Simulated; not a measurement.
Correlation energies from several functionals, in hartree. Species: Sr [Kr] 5s2; Bk4+ [Rn] 5f7. Calculated with a radial shooting solver on a logarithmic mesh with Libxc functionals: non-relativistic Kohn-Sham, exchange-only LDA, spin-polarised, spherical densities, point nucleus. Every spin shell is full or empty, so the densities are truly spherical. Functionals are evaluated on that one density, not self-consistently.

| functional | Sr | Bk4+ |
|---|---|---|
| PW92 | -3.4387 | -10.083 |
| VWN5 | -3.4538 | -10.123 |
| PZ | -3.4371 | -10.087 |
| Wigner | -1.9964 | -4.9888 |
| Chachiyo | -3.3900 | -9.9732 |
| PBE | -1.8453 | -6.0042 |
| PBEsol | -2.1108 | -6.6966 |
| PW91 | -2.0024 | -6.4353 |
| AM05 | -3.1780 | -9.5426 |
| B95 | -2.2286 | -7.5366 |

Cost: of two timed runs behind this, the shorter took 0.17 s of wall time and the longer 0.3 s, on one thread (processor not recorded).
